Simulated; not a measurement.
Reactions of `C[N](C)[InH2]`.

Isolated molecules relaxed with PBE0-D4/def2-TZVP; ΔE leaves out vibrations. CCSD(T)/CBS is the MP2 limit (def2-TZVPP, def2-QZVPP) plus CCSD(T) − MP2 in def2-TZVPP, frozen cores. This one scheme is used for every species. def2 core potentials past Kr. For Br, In, Mg outer-core shells are correlated without core-valence functions, which leaves a few kJ/mol of doubt a bond. Scalar relativity is left out up to krypton. One conformer a species, not always the lowest.

(1) Order these by ΔE at CCSD(T)/CBS, lowest first. (Best estimate.)
A. `C[N](C)[InH2]` + `CCBS` → `CCBSC` + `C[NH][InH2]`
B. `C[N](C)[InH2]` + `CC[SiH2]CS` → `C[N](C)[InH][SH]` + `CC[SiH2]C`
C. `C[N](C)[InH2]` + `C=CB(C)Cl` → `C[B](Cl)[InH2]` + `C=CN(C)C`
D. `C[N](C)[InH2]` + `[Br][Al]([Br])[Br]` → `C[N](C)[InH][Br]` + `[Br][AlH][Br]`
E. `C[N](C)[InH2]` + `CN[SiH2]N` → `CN[SiH](C)N` + `C[NH][InH2]`
F. `C[N](C)[InH2]` + `[OH][Mg][F]` → `C[O][Mg][F]` + `C[NH][InH2]`

Largest T1 diagnostic: 0.017, for `C[N](C)[InH2]`.

Answers

(1) B (-151.4 kJ/mol), E (-73.6 kJ/mol), A (-17.3 kJ/mol), D (+7.3 kJ/mol), F (+34.6 kJ/mol), C (+83.7 kJ/mol).

Wall times of runs on species here: PBE0-D4/def2-TZVP vibrational analysis (13 runs), 8 s to 4.3 min each. They ran on 2 to 4 threads of various AMD EPYC, Arm Neoverse and Intel Xeon processors (where recorded), plus one NVIDIA H100 GPU for 2 of the runs. Some shared hosts and GPUs; development build.
